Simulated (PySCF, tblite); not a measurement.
C₇H₁₅NSi.
Structure used (GFN2-xTB), in Å, numbered top down from 1:
```
atom  x, y, z in Å
C1     3.2726    0.0961   -0.1872
C2     1.9647   -0.3024    0.4906
C3     0.8710   -0.5325   -0.5255
C4     0.0438    0.6196   -1.0032
C5    -0.5822   -0.4377   -0.1306
Si6   -1.7973   -1.6760   -0.8876
C7    -0.9044   -0.1154    1.2827
N8    -1.6752    0.7619    1.7494
C9    -2.3973    1.6798    0.9205
H10    4.0485    0.2750    0.5535
H11    3.1357    1.0037   -0.7709
H12    3.6101   -0.6939   -0.8551
H13    1.6567    0.4830    1.1848
H14    2.1225   -1.2165    1.0704
H15    1.1292   -1.2820   -1.2669
H16   -0.2327    0.6725   -2.0471
H17    0.2330    1.5874   -0.5590
H18   -1.7700   -2.8969   -0.0829
H19   -3.1435   -1.1042   -0.9028
H20   -1.3599   -1.9583   -2.2563
H21   -0.4399   -0.7614    2.0253
H22   -2.3540    1.4682   -0.1526
H23   -3.4364    1.6675    1.2520
H24   -2.0068    2.6824    1.1062
```

Computed, not measured: PBE0/pcSseg-1 in PySCF (dipole) on a GFN2-xTB geometry, gas phase.

Take the most abundant isotopes and a rigid rotor. The values belong to one conformer with, in the numbering `[CH3:1][CH2:2][C@@H:3]1[CH2:4][C@:5]1([SiH3:6])/[CH:7]=[N:8]\[CH3:9]`, C1–C2–C3–C4 -87°, C4–C5–C7–N8 60°.

Problem. What are A, B and C (GHz)?

Solution. Ia = 294.88, Ib = 536.73, Ic = 700.14 u·Å²; 505379 MHz·u·Å²/I gives 1714, 941.6 and 721.8 MHz, that is A = 1.7139, B = 0.9416, C = 0.7218 GHz.

Problem. What kind of rotor is it?

Solution. An asymmetric top. Ray's parameter κ = (2B − A − C)/(A − C) = -0.557; −1 is the prolate and +1 the oblate limit.

Problem. What does the inertial defect say?

Solution. Not planar: Δ = Ic − Ia − Ib = -131.47 u·Å². For a rigid frame Δ = −2 Σ m c², so Σ m c² = 65.74 u·Å² lies off the ab plane: 21.51 from hydrogen and 44.22 from heavier atoms. The atom farthest from that plane is 2.14 Å away.

Problem. Which types of transition are allowed, and where do some lines up to J = 2 fall?

Solution. The dipole components are |μa| = 1.19 D, |μb| = 0.98 D, |μc| = 1.25 D. Intensities carry the squares of the components, which stand as 0.90 : 0.61 : 1.00 (a : b : c). Some lines, for components of 0.1 D or more:

```csv
type,branch,"J(Ka,Kc)",MHz,lower level (cm⁻¹)
c,Q,"2(1,2) ← 2(0,2)",593,0.165
a,Q,"2(1,1) ← 2(1,2)",659,0.185
c,Q,"1(1,1) ← 1(0,1)",772,0.055
b,Q,"1(1,0) ← 1(0,1)",992,0.055
b,Q,"2(1,1) ← 2(0,2)",1252,0.165
a,R,"1(0,1) ← 0(0,0)",1663,0.000
c,Q,"2(2,1) ← 2(1,1)",2317,0.207
b,Q,"2(2,0) ← 2(1,1)",2357,0.207
b,R,"1(1,1) ← 0(0,0)",2436,0.000
b,R,"2(0,2) ← 1(1,1)",2514,0.081
c,R,"1(1,0) ← 0(0,0)",2655,0.000
b,Q,"2(2,1) ← 2(1,2)",2976,0.185
a,R,"2(1,2) ← 1(1,1)",3107,0.081
a,R,"2(0,2) ← 1(0,1)",3286,0.055
a,R,"2(1,1) ← 1(1,0)",3547,0.089
b,R,"2(1,2) ← 1(0,1)",3879,0.055
c,R,"2(1,1) ← 1(0,1)",4539,0.055
b,R,"2(2,1) ← 1(1,0)",5863,0.089
c,R,"2(2,0) ← 1(1,0)",5904,0.089
c,R,"2(2,1) ← 1(1,1)",6083,0.081
b,R,"2(2,0) ← 1(1,1)",6124,0.081
```

Problem. Estimate the classical rotational partition function at 25 K, 200 K and 500 K.

Solution. Point group C1, symmetry number σ = 1; q = (√π/σ)·√((kT/h)³/(ABC)), k/h = 20836.6 MHz/K: 19500 at 25 K, 442000 at 200 K, 1750000 at 500 K.

Its GFN2-xTB frequencies are all real (lowest 48 cm⁻¹). Zero-point vibration and centrifugal distortion are left out. A rigid rotor knows nothing of internal rotation, which can split or shift real lines. Quadrupole hyperfine structure (14N) is left out.

Time: 1.7 min of wall time; peak memory 1.1 GiB. Hardware: an Arm Neoverse N1 with one thread, shared host with 64 logical CPUs at a one-minute load of 56. This is the PBE0/pcSseg-1 job that gave the dipole, with the shieldings it also computed.
